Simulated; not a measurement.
The numbers below are computed, except where a source is named.
All-electron atom: Th69+ in [Ar] 3d3. Code: a radial shooting solver on a logarithmic mesh with Libxc functionals. Model: Dirac Kohn-Sham, relativistic LDA (MacDonald-Vosko exchange, VWN5 correlation), spin-unpolarised, spherical densities, finite nucleus; open shells fill j = l - 1/2 first; Fermi nuclear charge, rms radius 5.7848 fm.

Normalised radial functions P(r) = r R(r) (large component), r in bohr:

r          2p3/2    3s1/2
0.001257  0.0308   0.6369
0.001417  0.0383   0.6850
0.001585  0.0470   0.7316
0.001787  0.0584   0.7827
0.001999  0.0715   0.8313
0.002254  0.0887   0.8836
0.002541  0.1099   0.9351
0.002842  0.1340   0.9816
0.003205  0.1655   1.0283
0.003585  0.2011   1.0676
0.004042  0.2472   1.1032
0.004557  0.3032   1.1295
0.005097  0.3659   1.1435
0.005747  0.4461   1.1441
0.006428  0.5350   1.1282
0.007247  0.6475   1.0900
0.008171  0.7801   1.0263
0.00914   0.9240   0.9403
0.01031   1.1017   0.8166
0.01153   1.2908   0.6692
0.013     1.5191   0.4756
0.01454   1.7557   0.2616
0.01639   2.0325  -0.0009
0.01848   2.3294  -0.2922
0.02067   2.6188  -0.5815
0.0233    2.9328  -0.8967
0.02607   3.2185  -1.1794
0.02939   3.5016  -1.4475
0.03314   3.7430  -1.6524
0.03706   3.9127  -1.7600
0.04179   4.0163  -1.7581
0.04674   4.0246  -1.6253
0.0527    3.9271  -1.3278
0.05895   3.7327  -0.9042
0.06646   3.4187  -0.3107
0.07494   3.0120   0.3881
0.08382   2.5735   1.0810
0.0945    2.0744   1.7933
0.1057    1.6152   2.3571
0.1192    1.1648   2.7805
0.1344    0.7847   2.9652
0.1503    0.5066   2.9077
0.1695    0.2918   2.6252
0.1895    0.1599   2.2111
0.2137    0.0757   1.6894
0.241     0.0317   1.1749
0.2695    0.0125   0.7635
0.3039    0.0040   0.4319
0.3399    0.0012   0.2271
0.3832    0.0003   0.0999
0.4286    0.0001   0.0405
0.4833    0.0000   0.0131
0.5449    0.0000   0.0035
0.6095    0.0000   0.0008
0.6872    0.0000   0.0001
0.7686    0.0000   0.0000
0.8667    0.0000   0.0000

2p3/2: eigenvalue -21394 eV, 0 radial nodes, <r> = 0.0571 bohr, 90 % of the charge inside 0.0926 bohr. 3s1/2: eigenvalue -9787.3 eV, 2 radial nodes at r = 0.0164, 0.0702 bohr, <r> = 0.146 bohr, 90 % of the charge inside 0.214 bohr.

Time and hardware: the run behind this needed 0.07 s of wall time on one thread (processor not recorded).
